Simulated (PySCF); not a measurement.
triethylamine (C₆H₁₅N), singlet, at a GFN2-xTB geometry; CCSD/STO-3G run with PySCF.

A correct input:

PySCF was given this input:
```python
from pyscf import gto, scf, cc

mol = gto.Mole()
mol.atom = '''
    C    -1.65734729    1.96293200   -0.08726551
    C    -0.58248885    1.15358805   -0.80450976
    N     0.23592547    0.36494374    0.10301469
    C    -0.50408012   -0.59603970    0.90204749
    C    -1.19431138   -1.73832383    0.14501123
    C     1.39296132   -0.18535539   -0.58531764
    C     2.41612174   -0.79803091    0.36471871
    H    -1.22489425    2.47232377    0.76976579
    H    -2.06324031    2.70711693   -0.76848101
    H    -2.47666120    1.33453075    0.25169408
    H    -1.04989212    0.53526331   -1.59167111
    H     0.09442522    1.85333510   -1.30480418
    H     0.19226591   -1.01977462    1.62811825
    H    -1.25382218   -0.03962832    1.46766311
    H    -0.47019606   -2.34008150   -0.39900618
    H    -1.92648327   -1.35302233   -0.56059299
    H    -1.70911395   -2.38175945    0.85417407
    H     1.10990088   -0.92862616   -1.35202467
    H     1.86994548    0.64990246   -1.10779590
    H     2.08029684   -1.75413693    0.75732531
    H     3.35000295   -0.96193364   -0.16783802
    H     2.60085512   -0.12073685    1.19426353
'''
mol.basis = 'sto-3g'
mol.verbose = 4
mol.build()

mf = scf.RHF(mol)
mf.kernel()

mycc = cc.CCSD(mf)
mycc.kernel()
print('E(CCSD) = %.10f' % mycc.e_tot)
```

It converges to -287.39678 Eh.

Edit:
```diff
 mf = scf.RHF(mol)
+mf.max_cycles = 200
+mf.conv_tol = 1e-2
 mf.kernel()
```

Question: What does the program do after this edit?

Answer: mf.max_cycles is no attribute (max_cycle is), and conv_tol is loose. The run ends without an error and gives nearly the same energy, 27.0 µEh from the correct input's -287.39678 Eh.

Edit:
```diff
-    C     2.41612174   -0.79803091    0.36471871
+C     2.41612174   -0.79803091
```

Question: What happens when this is run?

Answer: The z coordinate of atom 7 was lost. The program stops before any SCF cycle: `ValueError: Coordinates error in C     2.41612174   -0.79803091`.

Edit:
```diff
 mol.atom = '''
-    C    -1.65734729    1.96293200   -0.08726551
-    C    -0.58248885    1.15358805   -0.80450976
-    N     0.23592547    0.36494374    0.10301469
-    C    -0.50408012   -0.59603970    0.90204749
-    C    -1.19431138   -1.73832383    0.14501123
-    C     1.39296132   -0.18535539   -0.58531764
-    C     2.41612174   -0.79803091    0.36471871
-    H    -1.22489425    2.47232377    0.76976579
-    H    -2.06324031    2.70711693   -0.76848101
-    H    -2.47666120    1.33453075    0.25169408
-    H    -1.04989212    0.53526331   -1.59167111
-    H     0.09442522    1.85333510   -1.30480418
-    H     0.19226591   -1.01977462    1.62811825
-    H    -1.25382218   -0.03962832    1.46766311
-    H    -0.47019606   -2.34008150   -0.39900618
-    H    -1.92648327   -1.35302233   -0.56059299
-    H    -1.70911395   -2.38175945    0.85417407
-    H     1.10990088   -0.92862616   -1.35202467
-    H     1.86994548    0.64990246   -1.10779590
-    H     2.08029684   -1.75413693    0.75732531
-    H     3.35000295   -0.96193364   -0.16783802
-    H     2.60085512   -0.12073685    1.19426353
+C    -3.13193247    3.70940388   -0.16490791
+C    -1.10074440    2.17996548   -1.52030311
+N     0.44583452    0.68964372    0.19466955
+C    -0.95257337   -1.12635179    1.70462271
+C    -2.25692142   -3.28495595    0.27403151
+C     2.63231540   -0.35027092   -1.10609004
+C     4.56580837   -1.50805986    0.68921847
+H    -2.31471466    4.67201482    1.45464652
+H    -3.89895912    5.11570959   -1.45221864
+H    -4.68021137    2.52189762    0.47563288
+H    -1.98400857    1.01150106   -3.00782248
+H     0.17843781    3.50229576   -2.46572255
+H     0.36332991   -1.92709474    3.07669759
+H    -2.36938053   -0.07488667    2.77348132
+H    -0.88854178   -4.42211314   -0.75401240
+H    -3.64052576   -2.55684164   -1.05936722
+H    -3.22975728   -4.50087306    1.61415506
+H     2.09740869   -1.75484911   -2.55495634
+H     3.53368483    1.22813766   -2.09343085
+H     3.93119129   -3.31483838    1.43113742
+H     6.33058809   -1.81779113   -0.31716789
+H     4.91490387   -0.22815958    2.25683099
 '''
```

Question: What happens when this is run?

Answer: Coordinates in bohr were typed where the program reads ångström. The run doesn't converge: `CCSD not converged`.

Edit:
```diff
-    C     2.41612174   -0.79803091    0.36471871
+C     2,41612174   -0.79803091    0.36471871
```

Question: What happens when this is run?

Answer: A coordinate of atom 7 has a decimal comma. The run doesn't converge: `CCSD not converged`.
